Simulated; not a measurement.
Cost and result up the ladder for NiH2(CNMe)2 (C₄H₈N₂Ni) (15 atoms). The state is a singlet with charge 0. Geometry: PBE0-D4/def2-SVP.

```
atom   x (Å)   y (Å)   z (Å)
  C1   0.516  -0.619  -1.397
  C2  -0.751  -0.651  -3.643
  C3   0.478   0.201   1.529
  C4  -0.847   1.327   3.432
  N5  -0.078  -0.626  -2.416
  N6  -0.143   0.720   2.387
 Ni7   1.346  -0.569   0.178
  H8   2.713  -1.029   0.796
  H9   2.722  -1.276  -0.081
 H10  -0.155  -1.174  -4.409
 H11  -0.947   0.373  -3.998
 H12  -1.718  -1.170  -3.544
 H13  -0.278   1.275   4.375
 H14  -1.818   0.829   3.587
 H15  -1.040   2.388   3.205
```

The program on 4 threads of Arm Neoverse V1 on a shared host. Times are rough, and most runs start from the orbitals of an earlier one. No level here is sound enough to serve as a yardstick. Binding counts from free atoms at the same level (C triplet, N quartet, Ni triplet, H doublet; other spins of the atoms weren't run), without zero-point energy or a counterpoise term.

In the singlet, H8 and H9 lie 0.91 Å apart (atoms count from 1), so these atoms are partly bonded to each other. No other spin state of charge 0 was run. Another isomer (singlet) lies 0.59 eV lower at PBE0-D4/def2-TZVP; other spin states weren't run for this one.

Run but left out: HF/def2-TZVP, MP2/def2-TZVP, CCSD(T)/def2-SVP (restricted singlet, unstable towards broken spin symmetry); HF/STO-3G (restricted singlet, unstable in another Hartree–Fock run and untested here).

```tsv
level	functions	wall time	binding energy per atom (eV)	remarks
PBE-D4/def2-SVP	155	2.1 s	4.28	restricted SCF unstable in HF
PBE0-D4/def2-SVP	155	2.9 s	4.06	restricted SCF unstable in HF
BLYP-D4/def2-TZVP	279	4 s	4.10	restricted SCF unstable in HF
PBE-D4/def2-TZVP (with forces)	279	4.8 s	4.20	restricted SCF unstable in HF
CAM-B3LYP-D4/def2-TZVP	279	8 s	4.00	restricted SCF unstable in HF
r2SCAN-D4/def2-TZVP	279	8.5 s	4.05	restricted SCF unstable in HF
PBE0-D4/def2-TZVP	279	9 s	4.00	restricted SCF unstable in HF
```
